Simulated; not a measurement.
The numbers below are computed, except where a source is named.
Ho+, configuration [Xe] 4f(5/2: 6, 7/2: 4) 6s1 6p(1/2: 1, 3/2: 0) (not the ground configuration).

Level of theory: Dirac Kohn-Sham, BLYP, spin-unpolarised, spherical densities, finite nucleus; Fermi nuclear charge, rms radius 5.2022 fm (a radial shooting solver on a logarithmic mesh with Libxc functionals).

Energy parts (eV):
part                      energy
total                 -343616.71
kinetic                378033.87
electron-nucleus      -847616.43
Hartree                133367.16
exchange-correlation    -7401.32

Orbitals (lengths in bohr, moments of r in powers of bohr; <r^-3> diverges for s and p1/2):
orbital	occ.	eigenvalue (eV)	<r^-3>	<1/r>	<r^2>	<r>
1s1/2	2	-55445.81	-	76.04	0.0005883	0.02074
2s1/2	2	-9283.272	-	18.25	0.009111	0.08754
2p1/2	2	-8837.772	-	18.23	0.006581	0.07290
2p3/2	4	-7980.611	11590	15.89	0.007803	0.08006
3s1/2	2	-2086.565	-	6.673	0.06031	0.2295
3p1/2	2	-1891.373	-	6.590	0.05589	0.2191
3p3/2	4	-1712.388	2509	5.992	0.06279	0.2327
3d3/2	4	-1377.176	425.8	5.876	0.04962	0.2054
3d5/2	6	-1338.071	373.8	5.729	0.05153	0.2096
4s1/2	2	-425.5442	-	2.794	0.3036	0.5183
4p1/2	2	-347.9871	-	2.686	0.3174	0.5279
4p3/2	4	-307.6912	565.4	2.480	0.3554	0.5588
4d3/2	4	-179.8589	82.12	2.261	0.4021	0.5885
4d5/2	6	-172.5273	70.90	2.210	0.4171	0.5994
4f5/2	6	-19.4655	10.64	1.671	0.8088	0.7856
4f7/2	4	-18.4224	10.20	1.647	0.8394	0.7989
5s1/2	2	-63.9733	-	1.064	1.774	1.256
5p1/2	2	-42.4770	-	0.9412	2.236	1.404
5p3/2	4	-37.0475	74.92	0.8691	2.564	1.503
6s1/2	1	-11.0999	-	0.3758	12.75	3.370
6p1/2	1	-7.2305	-	0.3048	19.19	4.126
6p3/2	0	-6.6799	7.759	0.2871	21.50	4.370

The highest occupied level is 6p1/2 at -7.231 eV. The electron density at the nucleus is 8.057e+05 e/bohr^3. The density falls to 0.001 e/bohr^3 at r = 4.96 bohr.

Timing: the run behind this took 0.29 s (wall time) on one thread (processor not recorded).
